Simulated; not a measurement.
Kinetic energies: the exact non-interacting value of the Kohn-Sham orbitals and orbital-free approximations, in hartree. Species: Mt4+ [Rn] 5f14 6d5; Og [Rn] 5f14 6d10 7s2 7p6. Calculated with a radial shooting solver on a logarithmic mesh with Libxc functionals: non-relativistic Kohn-Sham, r2SCAN, spin-polarised, spherical densities, point nucleus; meta-GGA in the generalised Kohn-Sham scheme. Every spin shell is full or empty, so the densities are truly spherical. Functionals are evaluated on that one density, not self-consistently.

\begin{tabular}{lrr}
functional & Mt4+ & Og \\ \hline
exact & 38380.4 & 46323.2 \\
Thomas-Fermi & 36783 & 44436 \\
von Weizsacker & 12245 & 14391 \\
TF + vW & 49028 & 58826 \\
TF + vW/9 & 38144 & 46035 \\
TF + vW/5 & 39232 & 47314 \\
LC94 & 38399 & 46339 \\
APBEK & 38404 & 46343 \\
revAPBEK & 38449 & 46395 \\
Perdew 92 & 38147 & 46038 \\
Thakkar & 38056 & 45913 \\
Pearson & 38097 & 45982 \\
LKT & 43828 & 52698 \\
PG1 & 42615 & 51273 \\
DePristo-Kress & 38308 & 46226 \\
Ernzerhof & 38212 & 46114 \\
\end{tabular}

Time and hardware: of two timed runs behind this, the shorter needed 0.34 s of wall time and the longer 0.38 s, on one thread (processor not recorded).
